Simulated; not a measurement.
Species: the astatine ion At3+. Configuration: [Hg] 6p2. All-electron calculation, scalar-relativistic Kohn-Sham, PBEsol, spin-polarised, spherical densities, finite nucleus; open shells are filled with parallel spins first (spin-orbit coupling, left out, can overturn this in heavy ions); Fermi nuclear charge, rms radius 5.5391 fm. Program: a radial shooting solver on a logarithmic mesh with Libxc functionals. Some entries of the table are withheld. Estimate them.

orbital,occ.,eigenvalue (hartree),r(max) (bohr)
1s up,1,-3522.632,0.009306
1s down,1,-3522.630,0.009306
2s up,1,-639.6169,0.05435
2s down,1,-639.6161,0.05435
2p up,3,-544.4826,0.04556
2p down,3,-544.4812,0.04556
3s up,1,-156.9045,0.1533
3s down,1,-156.9034,0.1533
3p up,3,-129.8999,0.1542
3p down,3,-129.8987,0.1542
3d up,5,-103.5370,0.1257
3d down,5,-103.5359,0.1257
4s up,1,-37.79303,0.3435
4s down,1,-37.79120,0.3435
4p up,3,-28.94393,0.3637
4p down,3,-28.94197,0.3637
4d up,5,-19.07127,0.3685
4d down,5,-19.06908,0.3685
4f up,7,-8.26785,0.3273
4f down,7,-8.26542,0.3273
5s up,1,-7.96164,0.7358
5s down,1,-7.95656,0.7358
5p up,3,(1),0.8192
5p down,3,(2),0.8193
5d up,5,-2.56278,0.9643
5d down,5,-2.54999,0.9635
6s up,1,-1.76592,1.683
6s down,1,-1.70657,1.666
6p up,2,(3),(4)
6p down,0,(5),(6)

Answer. 
(1) 5p up eigenvalue (hartree): -5.40410
(2) 5p down eigenvalue (hartree): -5.39872
(3) 6p up eigenvalue (hartree): -1.21889
(4) 6p up r(max) (bohr): 2.026
(5) 6p down eigenvalue (hartree): -1.14903
(6) 6p down r(max) (bohr): 2.010

Cost: the run behind this took 0.28 s on one thread (processor not recorded).
